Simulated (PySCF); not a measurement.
PySCF job for CH9GeN3, SMILES [CH3][Ge]([NH2])([NH2])[NH2], PBE/def2-TZVP. Coordinates come from a PBE0-D3(BJ)/def2-SVP optimisation. The values are those of a single conformer.

```python
import numpy as np
from pyscf import gto, scf, dft, lo
from pyscf.data import radii
from pyscf.prop.polarizability import rks as pol

mol = gto.M(
    atom='''
    C     1.80658135   -0.68595587   -0.00000001
    Ge   -0.00773067   -0.00295623   -0.00000000
    N    -0.23784540    0.90430648    1.58582234
    N    -1.28629120   -1.30219288   -0.00000000
    N    -0.23784542    0.90430650   -1.58582232
    H     2.54480461    0.13040401   -0.00000002
    H     1.97038202   -1.30619812    0.89251652
    H     1.97038201   -1.30619812   -0.89251656
    H    -1.07460224    1.47834609    1.64685622
    H     0.55810561    1.46415928    1.87951817
    H    -1.85540390   -1.36881235    0.83660767
    H    -1.85540392   -1.36881234   -0.83660765
    H     0.55810558    1.46415931   -1.87951815
    H    -1.07460227    1.47834611   -1.64685617
    ''',
    basis='def2-TZVP',
    charge=0,
    spin=0,
    symmetry=True,
    max_memory=1600,
    verbose=4,
)
mf = dft.RKS(mol, xc='pbe').density_fit(auxbasis='def2-universal-jkfit')
mf.grids.level = 3
mf.conv_tol = 1e-10
mf.max_cycle = 100
mf.kernel()
mf.analyze()

# [left out here: the lines that compute and print the populations, bond orders and multipoles]
```

Program output:

```
PySCF version 2.14.0

[INPUT] verbose = 4
[INPUT] num. atoms = 14
[INPUT] num. electrons = 68
[INPUT] charge = 0
[INPUT] spin (= nelec alpha-beta = 2S) = 0
[INPUT] symmetry True subgroup None
[INPUT] Mole.unit = angstrom
[INPUT] Symbol           X                Y                Z      unit          X                Y                Z       unit  Magmom
[INPUT]  1 C      1.806581350000  -0.685955870000  -0.000000010000 AA    3.413943973247  -1.296268727838  -0.000000018897 Bohr   0.0
[INPUT]  2 Ge    -0.007730670000  -0.002956230000   0.000000000000 AA   -0.014608849059  -0.005586465061   0.000000000000 Bohr   0.0
[INPUT]  3 N     -0.237845400000   0.904306480000   1.585822340000 AA   -0.449462665988   1.708891579869   2.996769904817 Bohr   0.0
[INPUT]  4 N     -1.286291200000  -1.302192880000   0.000000000000 AA   -2.430738084438  -2.460787904559   0.000000000000 Bohr   0.0
[INPUT]  5 N     -0.237845420000   0.904306500000  -1.585822320000 AA   -0.449462703782   1.708891617664  -2.996769867022 Bohr   0.0
[INPUT]  6 H      2.544804610000   0.130404010000  -0.000000020000 AA    4.808983753431   0.246427864445  -0.000000037795 Bohr   0.0
[INPUT]  7 H      1.970382020000  -1.306198120000   0.892516520000 AA    3.723482378567  -2.468356711222   1.686611784450 Bohr   0.0
[INPUT]  8 H      1.970382010000  -1.306198120000  -0.892516560000 AA    3.723482359670  -2.468356711222  -1.686611860039 Bohr   0.0
[INPUT]  9 H     -1.074602240000   1.478346090000   1.646856220000 AA   -2.030703926444   2.793669227422   3.112107222336 Bohr   0.0
[INPUT] 10 H      0.558105610000   1.464159280000   1.879518170000 AA    1.054666751483   2.766860041940   3.551774587444 Bohr   0.0
[INPUT] 11 H     -1.855403900000  -1.368812350000   0.836607670000 AA   -3.506205221450  -2.586680457422   1.580959370011 Bohr   0.0
[INPUT] 12 H     -1.855403920000  -1.368812340000  -0.836607650000 AA   -3.506205259244  -2.586680438525  -1.580959332216 Bohr   0.0
[...]
MO #210 (A" #86), energy= 4.91730616233065 occ= 0
MO #211 (A' #125), energy= 4.91788020640296 occ= 0
MO #212 (A" #87), energy= 5.03759538117442 occ= 0
MO #213 (A' #126), energy= 5.17076683502798 occ= 0
MO #214 (A" #88), energy= 5.20623968449435 occ= 0
MO #215 (A' #127), energy= 5.24804149923559 occ= 0
MO #216 (A" #89), energy= 5.26154415681467 occ= 0
MO #217 (A" #90), energy= 5.29041455987214 occ= 0
MO #218 (A' #128), energy= 5.40929927741065 occ= 0
MO #219 (A' #129), energy= 5.57797997286388 occ= 0
MO #220 (A" #91), energy= 5.59088152170424 occ= 0
MO #221 (A' #130), energy= 5.62777921478045 occ= 0
MO #222 (A' #131), energy= 6.38258165916085 occ= 0
MO #223 (A' #132), energy= 21.9060801804034 occ= 0
MO #224 (A' #133), energy= 31.3941718882233 occ= 0
MO #225 (A' #134), energy= 31.4866920083736 occ= 0
MO #226 (A" #92), energy= 31.5083873434301 occ= 0
 ** Mulliken pop on meta-lowdin orthogonal AOs  **
 ** Mulliken pop  **
pop of  0 C 1s            1.99985
pop of  0 C 2s            1.08876
pop of  0 C 3s            0.00196
pop of  0 C 4s            0.00271
pop of  0 C 5s            0.00024
pop of  0 C 2px           1.19401
pop of  0 C 2py           1.14609
pop of  0 C 2pz           1.14306
pop of  0 C 3px           0.00157
pop of  0 C 3py           0.00267
pop of  0 C 3pz           0.00109
pop of  0 C 4px           0.00060
pop of  0 C 4py           0.00022
pop of  0 C 4pz           0.00038
pop of  0 C 3dxy          0.00085
pop of  0 C 3dyz          0.00086
pop of  0 C 3dz^2         0.00098
pop of  0 C 3dxz          0.00009
pop of  0 C 3dx2-y2       0.00041
pop of  0 C 4dxy          0.00034
pop of  0 C 4dyz          0.00022
pop of  0 C 4dz^2         0.00016
pop of  0 C 4dxz          0.00017
pop of  0 C 4dx2-y2       0.00015
pop of  0 C 4f-3          0.00037
pop of  0 C 4f-2          0.00002
pop of  0 C 4f-1          0.00123
pop of  0 C 4f+0          0.00001
pop of  0 C 4f+1          0.00008
pop of  0 C 4f+2          0.00002
pop of  0 C 4f+3          0.00032
pop of  1 Ge 1s           1.99998
pop of  1 Ge 2s           1.99964
pop of  1 Ge 3s           1.99890
pop of  1 Ge 4s           1.01394
pop of  1 Ge 5s           0.00372
pop of  1 Ge 6s           0.00100
pop of  1 Ge 2px          1.99995
pop of  1 Ge 2py          1.99995
pop of  1 Ge 2pz          1.99995
pop of  1 Ge 3px          1.99976
pop of  1 Ge 3py          1.99976
pop of  1 Ge 3pz          1.99976
pop of  1 Ge 4px          0.67766
pop of  1 Ge 4py          0.65712
pop of  1 Ge 4pz          0.59179
pop of  1 Ge 5px          0.00557
pop of  1 Ge 5py          0.00794
pop of  1 Ge 5pz          0.00967
pop of  1 Ge 6px          0.00017
pop of  1 Ge 6py          0.00020
pop of  1 Ge 6pz          0.00019
pop of  1 Ge 3dxy         1.99860
pop of  1 Ge 3dyz         1.99879
pop of  1 Ge 3dz^2        1.99889
pop of  1 Ge 3dxz         1.99887
pop of  1 Ge 3dx2-y2      1.99903
pop of  1 Ge 4dxy         0.00348
pop of  1 Ge 4dyz         0.00553
pop of  1 Ge 4dz^2        0.00842
pop of  1 Ge 4dxz         0.00146
pop of  1 Ge 4dx2-y2      0.00912
pop of  1 Ge 5dxy         0.00058
pop of  1 Ge 5dyz         0.00150
pop of  1 Ge 5dz^2        0.00233
pop of  1 Ge 5dxz         0.00030
pop of  1 Ge 5dx2-y2      0.00474
pop of  1 Ge 6dxy         0.00034
pop of  1 Ge 6dyz         0.00077
pop of  1 Ge 6dz^2        0.00078
pop of  1 Ge 6dxz         0.00072
pop of  1 Ge 6dx2-y2      0.00156
pop of  1 Ge 4f-3         0.00037
pop of  1 Ge 4f-2         0.00016
pop of  1 Ge 4f-1         0.00074
pop of  1 Ge 4f+0         0.00157
pop of  1 Ge 4f+1         0.00020
pop of  1 Ge 4f+2         0.00025
pop of  1 Ge 4f+3         0.00090
pop of  2 N 1s            1.99989
pop of  2 N 2s            1.39085
pop of  2 N 3s            0.00367
pop of  2 N 4s            0.00198
pop of  2 N 5s            0.00017
pop of  2 N 2px           1.22188
pop of  2 N 2py           1.50310
pop of  2 N 2pz           1.55346
pop of  2 N 3px           0.00176
pop of  2 N 3py           0.01139
pop of  2 N 3pz           0.01748
pop of  2 N 4px           0.00035
pop of  2 N 4py           0.00088
pop of  2 N 4pz           0.00122
pop of  2 N 3dxy          0.00213
pop of  2 N 3dyz          0.00207
pop of  2 N 3dz^2         0.00180
pop of  2 N 3dxz          0.00038
pop of  2 N 3dx2-y2       0.00061
pop of  2 N 4dxy          0.00004
pop of  2 N 4dyz          0.00024
pop of  2 N 4dz^2         0.00010
pop of  2 N 4dxz          0.00019
pop of  2 N 4dx2-y2       0.00007
pop of  2 N 4f-3          0.00056
pop of  2 N 4f-2          0.00019
pop of  2 N 4f-1          0.00040
pop of  2 N 4f+0          0.00016
pop of  2 N 4f+1          0.00008
pop of  2 N 4f+2          0.00012
pop of  2 N 4f+3          0.00001
pop of  3 N 1s            1.99989
pop of  3 N 2s            1.36493
pop of  3 N 3s            0.00312
pop of  3 N 4s            0.00178
pop of  3 N 5s            0.00013
pop of  3 N 2px           1.41147
pop of  3 N 2py           1.66387
pop of  3 N 2pz           1.22375
pop of  3 N 3px           0.00711
pop of  3 N 3py           0.02259
pop of  3 N 3pz           0.00152
pop of  3 N 4px           0.00064
pop of  3 N 4py           0.00150
pop of  3 N 4pz           0.00055
pop of  3 N 3dxy          0.00221
pop of  3 N 3dyz          0.00051
pop of  3 N 3dz^2         0.00124
pop of  3 N 3dxz          0.00169
pop of  3 N 3dx2-y2       0.00116
pop of  3 N 4dxy          0.00028
pop of  3 N 4dyz          0.00015
pop of  3 N 4dz^2         0.00010
pop of  3 N 4dxz          0.00009
pop of  3 N 4dx2-y2       0.00008
pop of  3 N 4f-3          0.00019
pop of  3 N 4f-2          0.00009
pop of  3 N 4f-1          0.00008
pop of  3 N 4f+0          0.00006
pop of  3 N 4f+1          0.00087
pop of  3 N 4f+2          0.00011
pop of  3 N 4f+3          0.00025
pop of  4 N 1s            1.99989
pop of  4 N 2s            1.39085
pop of  4 N 3s            0.00367
pop of  4 N 4s            0.00198
pop of  4 N 5s            0.00017
pop of  4 N 2px           1.22188
pop of  4 N 2py           1.50310
pop of  4 N 2pz           1.55346
pop of  4 N 3px           0.00176
pop of  4 N 3py           0.01139
pop of  4 N 3pz           0.01748
pop of  4 N 4px           0.00035
pop of  4 N 4py           0.00088
pop of  4 N 4pz           0.00122
pop of  4 N 3dxy          0.00213
pop of  4 N 3dyz          0.00207
pop of  4 N 3dz^2         0.00180
pop of  4 N 3dxz          0.00038
pop of  4 N 3dx2-y2       0.00061
pop of  4 N 4dxy          0.00004
pop of  4 N 4dyz          0.00024
pop of  4 N 4dz^2         0.00010
pop of  4 N 4dxz          0.00019
pop of  4 N 4dx2-y2       0.00007
pop of  4 N 4f-3          0.00056
pop of  4 N 4f-2          0.00019
pop of  4 N 4f-1          0.00040
pop of  4 N 4f+0          0.00016
pop of  4 N 4f+1          0.00008
pop of  4 N 4f+2          0.00012
pop of  4 N 4f+3          0.00001
pop of  5 H 1s            0.86946
pop of  5 H 2s            0.00342
pop of  5 H 3s            0.00225
pop of  5 H 2px           0.00041
pop of  5 H 2py           0.00032
pop of  5 H 2pz           0.00005
pop of  6 H 1s            0.85612
pop of  6 H 2s            0.00403
pop of  6 H 3s            0.00244
pop of  6 H 2px           0.00014
pop of  6 H 2py           0.00023
pop of  6 H 2pz           0.00034
pop of  7 H 1s            0.85612
pop of  7 H 2s            0.00403
pop of  7 H 3s            0.00244
pop of  7 H 2px           0.00014
pop of  7 H 2py           0.00023
pop of  7 H 2pz           0.00034
pop of  8 H 1s            0.76857
pop of  8 H 2s            0.00522
pop of  8 H 3s            0.00369
pop of  8 H 2px           0.00052
pop of  8 H 2py           0.00101
pop of  8 H 2pz           0.00125
pop of  9 H 1s            0.76625
pop of  9 H 2s            0.00467
pop of  9 H 3s            0.00370
pop of  9 H 2px           0.00045
pop of  9 H 2py           0.00100
pop of  9 H 2pz           0.00135
pop of  10 H 1s           0.75780
pop of  10 H 2s           0.00536
pop of  10 H 3s           0.00388
pop of  10 H 2px          0.00070
pop of  10 H 2py          0.00154
pop of  10 H 2pz          0.00049
pop of  11 H 1s           0.75780
pop of  11 H 2s           0.00536
pop of  11 H 3s           0.00388
pop of  11 H 2px          0.00070
pop of  11 H 2py          0.00154
pop of  11 H 2pz          0.00049
pop of  12 H 1s           0.76625
pop of  12 H 2s           0.00467
pop of  12 H 3s           0.00370
pop of  12 H 2px          0.00045
pop of  12 H 2py          0.00100
pop of  12 H 2pz          0.00135
pop of  13 H 1s           0.76857
pop of  13 H 2s           0.00522
pop of  13 H 3s           0.00369
pop of  13 H 2px          0.00052
pop of  13 H 2py          0.00101
pop of  13 H 2pz          0.00125
 [note: PySCF takes these on meta-Lowdin orbitals]
 ** Mulliken atomic charges  **
charge of    0C =     -0.58950
charge of    1Ge =      0.99338
charge of    2N =     -0.71721
charge of    3N =     -0.71202
charge of    4N =     -0.71721
charge of    5H =      0.12409
charge of    6H =      0.13670
charge of    7H =      0.13670
charge of    8H =      0.21973
charge of    9H =      0.22257
charge of   10H =      0.23024
charge of   11H =      0.23024
charge of   12H =      0.22257
charge of   13H =      0.21973
Dipole moment(X, Y, Z, Debye): -0.31497,  2.12942,  0.00000
Mulliken charges [-0.4437  0.4974 -0.5787 -0.5963 -0.5787  0.1199  0.1403  0.1403  0.2099
  0.2155  0.2244  0.2244  0.2155  0.2099] spin [0. 0. 0. 0. 0. 0. 0. 0. 0. 0. 0. 0. 0. 0.]
lowdin charges [-0.4772  0.2352 -0.3436 -0.3223 -0.3436  0.1233  0.1313  0.1313  0.1408
  0.1447  0.1473  0.1473  0.1447  0.1408] spin [0. 0. 0. 0. 0. 0. 0. 0. 0. 0. 0. 0. 0. 0.]
meta_lowdin charges [-0.5895  0.9934 -0.7172 -0.712  -0.7172  0.1241  0.1367  0.1367  0.2197
  0.2226  0.2302  0.2302  0.2226  0.2197] spin [0. 0. 0. 0. 0. 0. 0. 0. 0. 0. 0. 0. 0. 0.]
IAO charges [-0.7187  1.1653 -0.8252 -0.822  -0.8252  0.152   0.1659  0.1659  0.2526
  0.255   0.2635  0.2635  0.255   0.2526] spin [0. 0. 0. 0. 0. 0. 0. 0. 0. 0. 0. 0. 0. 0.]
bond order C1-Ge2: Mayer 0.957, Wiberg (Lowdin) 1.131
bond order Ge2-N3: Mayer 1.056, Wiberg (Lowdin) 1.341
bond order Ge2-N4: Mayer 1.063, Wiberg (Lowdin) 1.365
bond order Ge2-N5: Mayer 1.056, Wiberg (Lowdin) 1.341
bond order C1-H6: Mayer 0.949, Wiberg (Lowdin) 0.914
bond order C1-H7: Mayer 0.954, Wiberg (Lowdin) 0.910
bond order C1-H8: Mayer 0.954, Wiberg (Lowdin) 0.910
bond order N3-H9: Mayer 0.925, Wiberg (Lowdin) 0.977
bond order N3-H10: Mayer 0.924, Wiberg (Lowdin) 0.974
bond order N4-H11: Mayer 0.921, Wiberg (Lowdin) 0.973
bond order N4-H12: Mayer 0.921, Wiberg (Lowdin) 0.973
bond order N5-H13: Mayer 0.924, Wiberg (Lowdin) 0.974
bond order N5-H14: Mayer 0.925, Wiberg (Lowdin) 0.977
dipole / D [-0.315   2.1294  0.    ] traceless quadrupole (Buckingham) / D A [[ 6.1207  0.5982 -0.    ]
 [ 0.5982  0.2856  0.    ]
 [-0.      0.     -6.4063]]
ESP charges [-0.5977  1.1133 -0.9714 -1.0506 -0.9714  0.127   0.1597  0.1597  0.318
  0.3186  0.3793  0.3793  0.3186  0.318 ]
Isotropic polarizability 66.7735781076
Polarizability anisotropy 4.1052121246
```

The run converged. Polarizabilities are in bohr³. The anisotropy that PySCF prints uses only the diagonal elements of the tensor; it leaves out the xy element (-0.42 bohr³ in this frame), so it is slightly below the full, rotation-invariant value.

Cost: around 2.9 core-minutes (rough).
